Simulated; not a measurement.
Reactions of C₂H₈BClSi, SMILES `BC[SiH](C)Cl`.

Computed with an electronic-structure code on PBE0-D4/def2-TZVP structures; ΔE is electronic, products minus reactants. CCSD(T)/CBS is the MP2 limit (def2-TZVPP, def2-QZVPP) plus CCSD(T) − MP2 in def2-TZVPP, frozen cores. This one scheme is used for every species. Triplets are unrestricted, without spin–orbit coupling. def2 core potentials past Kr. For In outer-core shells are correlated without core-valence functions, which leaves a few kJ/mol of doubt a bond. Each species was taken in one conformer, which may not be the lowest. Close contacts that the SMILES don't draw, and that count in the energies: Cl···B 2.17 Å in `C[SiH2]BCCl`.

```tsv
reaction	HF/CBS(def2) (eV)
`BC[SiH](C)Cl` + NH₃ → `BC[SiH](N)Cl` + CH₄	-0.74
`BC[SiH](C)Cl` + `N=C=O` → `C[SiH](Cl)N=C=O` + `BC`	-1.10
`BC[SiH](C)Cl` + `OC=S` → `C[SiH](Cl)OC=S` + `BC`	-1.01
`BC[SiH](C)Cl` + `C[SiH3]` → `C[SiH2]Cl` + `BCC[SiH3]`	0.81
`BC[SiH](C)Cl` + H₂ → `BC[SiH2]Cl` + CH₄	-0.43
`BC[SiH](C)Cl` → `B[SiH](C)Cl` + `[CH2]` (triplet)	3.90
`BC[SiH](C)Cl` + `[OH][In]([F])[SH]` → `BC[SiH](C)F` + `[OH][In]([SH])[Cl]`	-1.19
`BC[SiH](C)Cl` → `C[SiH2]BCCl`	2.38
`BC[SiH](C)Cl` → `BC` + `C[Si]Cl`	2.02
`BC[SiH](C)Cl` + NH₃ → `C[SiH](Cl)CN` + BH₃	1.08
```

(1) Give the CCSD(T)/CBS values in the same order. (An estimate is asked.)

Largest T1 diagnostic: 0.018, for `N=C=O`.

## Answers

(1) The calculation gave: -0.63, -0.82, -0.79, 0.84, -0.15, 5.49, -0.99, 2.09, 2.21, 1.26 eV.

Wall-clock times of runs on species here (2 to 13 atoms): PBE0-D4/def2-TZVPP single point (23 runs), 0.05 to 4.5 s each; MP2/def2-QZVPP single point (12 runs), 19 to 41 s each. They ran on 2 to 4 threads of various AMD EPYC, Arm Neoverse and Intel Xeon processors (where recorded). Some hosts were shared with other jobs. The program was a development build.
